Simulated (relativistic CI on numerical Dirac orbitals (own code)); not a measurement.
**Energy levels of Am**

These numbers are calculated, not measured: Dirac-Coulomb-Breit CI, orbitals from a KLI potential per configuration, a model potential for QED, valence Slater integrals scaled by 0.85, P86 correlation energy added to each configuration (own radial code, finite nucleus).

CI space (outside the closed core [Rn]): 5f7.7s2, 5f6.7s2.6d, 5f6.7s2.7p, 5f6.7s2.8p, 5f6.7s2.9s, 5f6.7s2.8s, 5f8.8s, 5f7.8s2, 5f9. Levels of other configurations are missing.

```csv
No.,Configuration,Term,J,E (cm⁻¹),%,Next component (%),Landé g
41,5f7.7s2,6P°,7/2,16796.5,20,20 4D°,1.405
42,5f6(7F).6d,6F,5/2,16950.3,19,15 4F,1.229
43,5f6(7F).7p,8G°,5/2,16956.7,52,24 6F°,1.306
44,5f6(7F).6d,8G,15/2,16997.7,50,31 6H,1.376
45,5f6(5D).6d,6G,3/2,17292.1,24,19 6F,0.830
46,5f6(7F).6d,6P,7/2,17438.1,65,14 4D,1.631
47,5f6(7F).6d,8P,7/2,17667.2,79,8 6P,1.874
48,5f6(7F).7p,8F°,3/2,17896.5,21,14 8D°,1.584
49,5f6(7F).6d,6H,11/2,18538.2,63,9 8G,1.203
50,5f7.7s2,6P°,5/2,18557.6,23,17 5f6.7s2.7p 6D°,1.641
51,5f6(7F).6d,6G,3/2,18640.8,33,14 4F,0.895
52,5f6(7F).6d,6F,1/2,18727.0,33,33 6D,1.485
53,5f6(5D).6d,6G,5/2,18761.1,23,15 4F,1.022
54,5f6(7F).7p,8G°,7/2,19235.7,57,18 6F°,1.337
55,5f6(7F).6d,8P,9/2,19412.7,74,20 6D,1.709
56,5f6(5L).6d,6M,13/2,19457.1,24,15 6H,1.024
57,5f7.7s2,6P°,5/2,19516.2,25,19 5f6.7s2.7p 8F°,1.678
58,5f6(7F).6d,6F,7/2,19628.0,35,17 6G,1.312
59,5f7.7s2,6I°,7/2,19887.5,50,23 4H°,0.757
60,5f6(7F).7p,6G°,3/2,20103.4,33,23 8D°,1.218
61,5f6(7F).7p,8F°,5/2,20505.4,24,18 6G°,1.467
62,5f6(5L).6d,6N,15/2,20567.8,21,16 8G,1.042
63,5f6(7F).6d,6H,13/2,20569.6,40,23 6M,1.070
64,5f6(7F).6d,6G,5/2,20595.4,27,26 6D,1.275
65,5f7.7s2,6P°,3/2,20834.7,59,20 6D°,2.217
66,5f6(7F).7p,8F°,1/2,20852.2,29,24 6D°,1.981
67,5f6(7F).7p,8D°,7/2,21082.6,29,27 6D°,1.595
68,5f6(7F).6d,6F,3/2,21140.0,39,20 6G,1.035
69,5f7.7s2,6I°,9/2,21143.0,40,15 5f6.7s2.7p 8G°,1.084
70,5f6(3K).6d,4K,11/2,21211.4,23,22 6L,0.939
71,5f6(7F).7p,8G°,9/2,21234.8,36,21 5f7.7s2 6I°,1.225
72,5f6(5D).6d,6F,1/2,21589.4,59,23 4D,-0.199
73,5f6(7F).6d,6F,9/2,21796.5,42,15 6G,1.368
74,5f6(7F).6d,6G,7/2,21816.4,27,16 6D,1.265
75,5f6(5D).6d,6G,3/2,22122.0,26,25 6D,1.027
76,5f6(7F).6d,6H,15/2,22167.3,34,16 6N,1.120
77,5f7.7s2,6I°,17/2,22450.0,73,20 4K°,1.255
78,5f7.7s2,6I°,11/2,22604.2,76,13 4H°,1.052
79,5f6(7F).7p,6G°,5/2,22675.6,34,30 8D°,1.426
80,5f6(7F).6d,6F,5/2,22676.4,36,18 6D,1.313
81,5f6(5D).6d,6G,7/2,22693.8,33,21 6D,1.190
82,5f6(7F).7p,8D°,9/2,22739.4,41,17 6D°,1.560
83,5f6(7F).6d,6D,9/2,22751.6,48,16 4F,1.383
84,5f6(7F).7p,8F°,7/2,22877.8,32,24 6G°,1.424
85,5f6(7F).7p,8G°,11/2,22895.3,38,32 6G°,1.382
```

Energies count from the lowest computed level; ° marks odd parity. Percentages are summed over parent terms; the parents shown are those of the largest component, closed shells are left out there.

The mean weight of the leading LS term, summed over parents, in these 45 levels is 39 %, and that of the leading jj configuration (from the same eigenvectors) 36 %.

Correlation outside the listed configurations is missing or only estimated: errors of thousands of cm⁻¹ between configurations and terms are usual at this charge. Rates and lifetimes follow the computed energies and can be off by large factors. The fine structure of a lone outer electron comes out too small, for d and f at times inverted, and misplaced configurations move strength between like terms. 2 of the 16 excited levels that our extract of the measured tables holds in this range could be paired (the sources list more); they are missed by 9698 cm⁻¹ on average and 9801 at most, and levels without a partner can miss by more.

LS names give the leading component of a level, which can be under half, so a name can repeat, a term be missing and a line seem to break the LS rules.

The calculation behind this took 12 s of wall time on one thread (processor not recorded).
